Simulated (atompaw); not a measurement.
Scattering properties, PAW (atompaw) potential for W (Z = 74)

W (Z = 74), PAW, made with atompaw 4.2.0.5 (PBE, scalar-relativistic). Core [Kr] 4d10 4f14 5s2, reference 5p6 5d4 6s2 6p0. Waves: 6s (bound): rc 2.50 bohr; 6s channel at 2.9 Ry: rc 2.50 bohr; 5p (bound): rc 1.75 bohr; 6p (bound, empty): rc 2.50 bohr; 5d (bound): rc 2.50 bohr; 5d channel at 0.2 Ry: rc 2.50 bohr. Local part: ultrasoft scheme with l = 3 at 0 Ry, radius 2.30 bohr. Core correction: smooth core density matched at 1.90 bohr. Augmentation charge: besselshape compensation charge, radius 2.10 bohr; PAW radius 2.50 bohr; waves and projectors: custom rrkj gramschmidtortho.

The phase is arctan(r·u′/u) with u = r·R(r), unwrapped; energies in Ry, scanned from -5 to 5 Ry. A pole is an energy at which the radial function vanishes at the test radius. The pseudo phase is shifted by a multiple of π to meet the all-electron one at the reference energy, and phase errors are pseudo minus all-electron; the curves can meet again beyond the range given. Levels narrower than the energy grid can be missing from the lists of poles.

Task: For each channel, where are the poles, and over which energies does the pseudopotential scatter like the atom?

Result:

| channel | radius (bohr) | reference energy (Ry) | poles, all-electron | poles, pseudo | unbroken range about the reference energy with phases within 0.05 rad | phase error 1 Ry above the reference energy (rad) |
| --- | --- | --- | --- | --- | --- | --- |
| s | 2.52 | -0.42 | 2.68 | 2.68 | the whole range | -0.001 |
| p | 2.52 | -0.10 | -3.05, 4.51 | -3.05, 4.04 | the whole range | -0.020 |
| d | 2.52 | -0.33 | 0.41 | 0.41 | the whole range | +0.000 |

Phases in the s channel:

```
E (Ry)  all-electron  pseudo
 -5.00         1.384   1.371
 -4.76         1.375   1.365
 -4.52         1.366   1.358
 -4.28         1.357   1.350
 -4.04         1.347   1.341
 -3.80         1.337   1.332
 -3.56         1.325   1.321
 -3.32         1.312   1.309
 -3.08         1.298   1.294
 -2.84         1.281   1.278
 -2.60         1.261   1.258
 -2.36         1.237   1.234
 -2.12         1.208   1.206
 -1.88         1.171   1.169
 -1.64         1.123   1.121
 -1.40         1.058   1.057
 -1.16         0.968   0.967
 -0.92         0.832   0.831
 -0.68         0.617   0.617
 -0.44         0.273   0.273
 -0.20        -0.197  -0.198
  0.04        -0.640  -0.641
  0.28        -0.941  -0.942
  0.52        -1.129  -1.130
  0.76        -1.249  -1.250
  1.00        -1.332  -1.333
  1.24        -1.392  -1.393
  1.48        -1.438  -1.438
  1.72        -1.474  -1.475
  1.96        -1.504  -1.504
  2.20        -1.529  -1.530
  2.44        -1.551  -1.552
  2.68        -1.571  -1.571
  2.92        -1.589  -1.589
  3.16        -1.606  -1.606
  3.40        -1.622  -1.622
  3.64        -1.638  -1.638
  3.88        -1.654  -1.654
  4.12        -1.670  -1.671
  4.36        -1.687  -1.688
  4.60        -1.704  -1.708
  4.84        -1.724  -1.729
```

Run time: the atompaw run behind this took 38 s on one thread (processor not recorded).
